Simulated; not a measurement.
Species: CAuO, net charge 1, singlet state. 
Coordinates optimised at B3LYP-D3(BJ)/def2-TZVP:
SMILES: [O+]#[C-]->[Au+]
```xyz
3

Au     0.0000     0.0000    -0.3897
O      0.0000     0.0000     2.6769
C      0.0000     0.0000     1.5619
```
Charge +1, spin multiplicity 1.

Property: vertical triplet-singlet gap (E(triplet) - E(singlet); each state is the SCF solution reached for its spin), in kcal/mol. Conventions: valence correlation only, UHF/UKS for unpaired electrons, spin-orbit terms neglected. The frozen core is the preceding noble-gas configuration, with the filled d and f shells of earlier blocks. Elements after Kr use the def2 effective core potentials (scalar-relativistic). Basis-set limits of correlation are two-point, X^-3; Hartree-Fock from the larger set. The bracket is a focal-point correction in the basis named.

```json
[
 {"level": "HF/def2-TZVPPD", "program": "unnamed code", "vertical triplet-singlet gap (kcal/mol)": "68.3"},
 {"level": "HF/def2-QZVPPD", "program": "unnamed code", "vertical triplet-singlet gap (kcal/mol)": "68.2"},
 {"level": "SVWN5/def2-TZVPD", "program": "unnamed code", "vertical triplet-singlet gap (kcal/mol)": "79.3"},
 {"level": "PBE/def2-TZVPD", "program": "unnamed code", "vertical triplet-singlet gap (kcal/mol)": "(withheld)"},
 {"level": "r2SCAN/def2-TZVPD", "program": "unnamed code", "vertical triplet-singlet gap (kcal/mol)": "(withheld)"},
 {"level": "B3LYP/def2-TZVPD", "program": "unnamed code", "vertical triplet-singlet gap (kcal/mol)": "78.3"},
 {"level": "PBE0/def2-TZVPD", "program": "unnamed code", "vertical triplet-singlet gap (kcal/mol)": "78.2"},
 {"level": "wB97M-V/def2-TZVPD", "program": "unnamed code", "vertical triplet-singlet gap (kcal/mol)": "82.3"},
 {"level": "wB97X-V/def2-TZVPD", "program": "unnamed code", "vertical triplet-singlet gap (kcal/mol)": "82.1"},
 {"level": "B2PLYP/def2-TZVPD", "program": "unnamed code", "vertical triplet-singlet gap (kcal/mol)": "(withheld)"},
 {"level": "MP2/def2-SVPD", "program": "unnamed code", "vertical triplet-singlet gap (kcal/mol)": "87.3"},
 {"level": "RI-MP2/def2-TZVPPD", "program": "unnamed code", "vertical triplet-singlet gap (kcal/mol)": "87.9"},
 {"level": "RI-MP2/def2-QZVPPD", "program": "unnamed code", "vertical triplet-singlet gap (kcal/mol)": "88.4"},
 {"level": "RI-MP2/CBS(def2-TZVPPD,def2-QZVPPD)", "program": "unnamed code", "vertical triplet-singlet gap (kcal/mol)": "88.8"},
 {"level": "SCS-MP2/def2-SVPD", "program": "unnamed code", "vertical triplet-singlet gap (kcal/mol)": "87.6"},
 {"level": "SCS-MP2/def2-TZVPPD", "program": "unnamed code", "vertical triplet-singlet gap (kcal/mol)": "88.4"},
 {"level": "CCSD/def2-SVPD", "program": "unnamed code", "vertical triplet-singlet gap (kcal/mol)": "82.9"},
 {"level": "CCSD/def2-TZVPPD", "program": "unnamed code", "vertical triplet-singlet gap (kcal/mol)": "81.4"},
 {"level": "CCSD(T)/def2-SVPD", "program": "unnamed code", "vertical triplet-singlet gap (kcal/mol)": "83.9"},
 {"level": "CCSD(T)/def2-TZVPPD", "program": "unnamed code", "vertical triplet-singlet gap (kcal/mol)": "(withheld)"},
 {"level": "RI-MP2/CBS(def2-TZVPPD,def2-QZVPPD)+[CCSD(T)-MP2]/def2-TZVPPD", "program": "unnamed code", "vertical triplet-singlet gap (kcal/mol)": "(withheld)"}
]
```

Task: Fill in the missing entries.

Result: 
- PBE/def2-TZVPD, vertical triplet-singlet gap (kcal/mol): 77.6
- r2SCAN/def2-TZVPD, vertical triplet-singlet gap (kcal/mol): 75.2
- B2PLYP/def2-TZVPD, vertical triplet-singlet gap (kcal/mol): 80.6
- CCSD(T)/def2-TZVPPD, vertical triplet-singlet gap (kcal/mol): 82.8
- RI-MP2/CBS(def2-TZVPPD,def2-QZVPPD)+[CCSD(T)-MP2]/def2-TZVPPD, vertical triplet-singlet gap (kcal/mol): 83.6
